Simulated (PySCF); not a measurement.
hydrogen telluride (H₂Te), singlet, at a GFN2-xTB geometry (core potentials on Te).

PySCF was given this input:
```python
from pyscf import gto, scf, dft

mol = gto.M(
    atom='''
Te   -0.00025927    0.04373338    0.00203842
H    -1.13139252   -1.14269398   -0.07705391
H     1.14487465   -1.13144164   -0.02894369
''',
    basis='def2-sv(p)',
    ecp={'Te': 'def2-sv(p)'},
    verbose=5,
)

mf = dft.RKS(mol)
mf.xc = 'pbe0'
mf.kernel()
mf.analyze()
```

### Question
What does this run give for the total energy, dipole moment?

### Answer

The total energy comes out as -269.1995 Eh. The dipole moment is 0.34 D.
